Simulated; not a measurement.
The gradient vanishes at this geometry of Si2H2.

```xyz
4

Si    -0.7675     0.0000    -1.3035
Si    -0.7675     0.0000     1.3035
H      0.7675     0.0000    -1.4300
H      0.7675     0.0000     1.4300
```
Charge 0, spin multiplicity 1.

Q: Minimum or saddle, according to PBE-D3(BJ)/def2-TZVP, restricted?

A: First-order saddle, 769i cm⁻¹. Modes (cm⁻¹): 769i, 312, 524, 651, 1950, 1974. The lowest imaginary mode moves mainly H4, H3. Stepping along it and relaxing lowers the energy by 207.3 kJ/mol: the atoms rearrange to a network that is three-dimensional, 5 bonds (2 H with 2 neighbours, 2 Si with 3 neighbours), and the point group is then C2v (minimum). The finite-difference Hessian keeps the D3 coordination weights fixed.
